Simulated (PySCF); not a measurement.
A side-by-side comparison of computed properties.

First species: C7H7N.
InChI=1S/C7H7N/c1-2-3-4-5-6-7-8/h2-6H,1H2/b4-3+,6-5+

Second species: CBr3F.
Numbering: `[F:1][C:2]([Br:3])([Br:4])[Br:5]`

Levels: CAM-B3LYP/def2-SVPD for dipole moment, HOMO energy, LUMO energy, HOMO–LUMO gap, static isotropic polarisability and electronic spatial extent ⟨r²⟩ about the centre of nuclear charge; TDDFT CAM-B3LYP/def2-SVPD for lowest singlet excitation. Geometries: PBE0-D3(BJ)/def2-SVP. Each structure is a single optimised conformer of the isolated species, non-relativistic unless stated; the electronic structure was computed with PySCF and density fitting.

Dipoles, sizes and rotational constants follow the conformer. The torsions of the flexible species, by atom-mapped SMILES:
- `[CH2:1]=[CH:2]/[CH:3]=[CH:4]/[CH:5]=[CH:6]/[C:7]#[N:8]`: C1–C2–C3–C4 180°, C3–C4–C5–C6 180°

Question: Which of the two has the higher LUMO energy, and by how much?

Answer: The second: -1.22 eV against -1.51 eV, a difference of 0.29 eV.

Question: Which of the two has the higher S1 energy, and by how much?

Answer: The second: 4.81 eV against 4.45 eV, a difference of 0.36 eV.

Question: Which has the higher ⟨r²⟩?

Answer: The first: 1799 bohr² against 1522 bohr², a difference of 277 bohr².

Question: Which has the higher HOMO energy?

Answer: The first: -7.96 eV against -9.67 eV, a difference of 1.71 eV.

Question: Which has the higher static isotropic polarisability?

Answer: The first: 118.1 au against 78.2 au, a difference of 39.9 au.

Question: Which has the higher HOMO–LUMO gap?

Answer: The second: 8.45 eV against 6.45 eV, a difference of 2.00 eV.

Question: Which of the two has the higher dipole moment, and by how much?

Answer: The first: 5.49 D against 0.53 D, a difference of 4.96 D.

On the first: In wavenumbers S1 is 35900 cm⁻¹ (1 eV = 8065.54 cm⁻¹). No computed singlet falls in the visible range (750 to 380 nm, 1.65 to 3.26 eV); S1 lies 1.19 eV above its blue end.

On the second: S1 lies 3.64 eV below the HOMO–LUMO gap; its leading configuration is HOMO→LUMO, weight 0.93. Point group C3v permits a dipole; with 0.53 D the species has a pure rotational spectrum. The calculation is non-relativistic and has no spin–orbit coupling, an omission that weighs most on bromine.

Of two timed runs behind this (TDDFT CAM-B3LYP/def2-SVPD; inputs of 5 to 15 atoms), the shorter needed 54 s of wall time and the longer 3.1 min, on one thread of Arm Neoverse V1. The hosts were shared with other jobs, which can slow a run.
